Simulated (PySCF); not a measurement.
All of these have the formula C6H12Si. Computed with TDDFT CAM-B3LYP/def2-SVPD, vertical, gas phase, core orbitals frozen in the response (PySCF 2.14.0, density-fitted response routines). Geometries: GFN2-xTB; one conformer of each isolated species. Triplets are in the Tamm–Dancoff approximation.

A. `C(=C)=C(C)[SiH2]CC`
B. `C#CCC[SiH](C)C`
C. `[SiH2]1CC(=C1)C(C)C`
D. `C=C1CCC[C@H]1[SiH3]`

Lowest singlet levels (six at most, fewer where fewer were computed) with oscillator strengths:

1. 6.57 eV (f 0.005); 6.77 eV (f 0.218); 6.81 eV (f 0.000); 6.99 eV (f 0.006); 7.03 eV (f 0.000); 7.53 eV (f 0.058); T1 4.38 eV
2. 5.80 eV (f 0.001); 5.99 eV (f 0.000); 6.84 eV (f 0.007); 6.95 eV (f 0.022); 6.99 eV (f 0.038); 7.43 eV (f 0.961); T1 4.55 eV
3. 6.68 eV (f 0.000); 6.92 eV (f 0.008); 6.93 eV (f 0.001); 7.40 eV (f 0.044); 7.49 eV (f 0.032); 8.06 eV (f 0.038); T1 5.53 eV
4. 6.33 eV (f 0.229); 6.48 eV (f 0.012); 7.28 eV (f 0.005); 7.32 eV (f 0.031); 7.48 eV (f 0.009); 7.59 eV (f 0.014); T1 4.10 eV

Question: Match each spectrum to its molecule.

Answer: 1 = C, 2 = A, 3 = B, 4 = D.
- A: S1 at 5.80 eV, HOMO-1→LUMO+2 (38%), HOMO→LUMO (20%), HOMO→LUMO+2 (14%); Löwdin shares by element: HOMO (one of a set within 0.03 eV) carbon 80% or more (atoms not listed hold the other 20%); LUMO carbon 45% or more, silicon 11% (atoms not listed hold the other 43%); HOMO -8.58 and LUMO 1.17 eV.
- B: S1 at 6.68 eV, HOMO→LUMO+5 (34%), HOMO-1→LUMO+6 (17%), HOMO-1→LUMO+4 (17%); Löwdin shares by element: HOMO carbon 85% or more (atoms not listed hold the other 15%); LUMO carbon 26% or more, silicon 19% (atoms not listed hold the other 55%); HOMO -8.93 and LUMO 1.19 eV.
- C: S1 at 6.57 eV, HOMO→LUMO (61%), HOMO→LUMO+2 (19%), HOMO-1→LUMO+1 (12%); Löwdin shares by element: HOMO carbon 73% or more, silicon 6% (atoms not listed hold the other 21%); LUMO silicon 27%, hydrogen 18% or more, carbon 12% or more (atoms not listed hold the other 44%); HOMO -8.47 and LUMO 1.16 eV; point group Cs, 2 of its 6 listed states under f = 0.0005.
- D: S1 at 6.33 eV, HOMO→LUMO (86%); Löwdin shares by element: HOMO carbon 71% or more, silicon 7% (atoms not listed hold the other 22%); LUMO carbon 40% or more, silicon 15% (atoms not listed hold the other 45%); HOMO -8.03 and LUMO 1.12 eV.
B and C have S1 within 0.11 eV of each other; their strongest listed levels stand at 7.40 eV (f 0.044) and 6.77 eV (f 0.218).

Time and hardware: 4 timed runs behind this (TDDFT CAM-B3LYP/def2-SVPD; inputs of 19 atoms) took 61 s to 1.8 min of wall time each, on one thread of various Arm Neoverse and Intel Xeon processors (where recorded). Some hosts were shared with other jobs, which can slow a run.
